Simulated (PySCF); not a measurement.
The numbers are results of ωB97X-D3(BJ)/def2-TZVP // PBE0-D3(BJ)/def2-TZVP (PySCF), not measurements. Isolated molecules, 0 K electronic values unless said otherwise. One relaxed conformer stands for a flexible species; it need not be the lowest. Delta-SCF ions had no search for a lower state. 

Reference species (SMILES): `C/C=[SiH]/C` (neutral, multiplicity 1).

The vertical ionisation energy (Delta-SCF) is 7.78 eV and the HOMO comes out as -8.02 eV. The HOMO–LUMO gap is 9.51 eV.

Changed species: `C(C=C)[SiH3]` (C–C–C–Si torsion 106°).

**Question.** Give the shifts of the vertical ionisation energy (Delta-SCF), HOMO and HOMO–LUMO gap.

**Answer.** the vertical ionisation energy (Delta-SCF) goes up by 1.64 eV, to 9.42 eV; the HOMO decreases by 1.54 eV, to -9.56 eV; the HOMO–LUMO gap rises by 2.32 eV, to 11.83 eV.
